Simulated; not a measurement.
CClF (SMILES F[C]Cl), singlet, at a GFN2-xTB geometry.

The program was given this input:
Input:
```yaml
crystal:
  periodic: [false, false, false]
  atoms:
    - {symbol: F, position_ang: [-1.46348443, -0.30712072, 0.00275987]}
    - {symbol: C, position_ang: [-0.53985773, 0.63598266, 0.02854521]}
    - {symbol: Cl, position_ang: [0.96532390, -0.06187114, -0.01153588]}
basis:
  gaussian:
    orbitals: STO-3G
hamiltonian:
  xc: b3lyp5
```

Task: Give the total energy at the level the program with B3LYP5/STO-3G.

Result: -590.9601 Eh

Task: Predict the number of basis functions from B3LYP5/STO-3G.

Result: 19
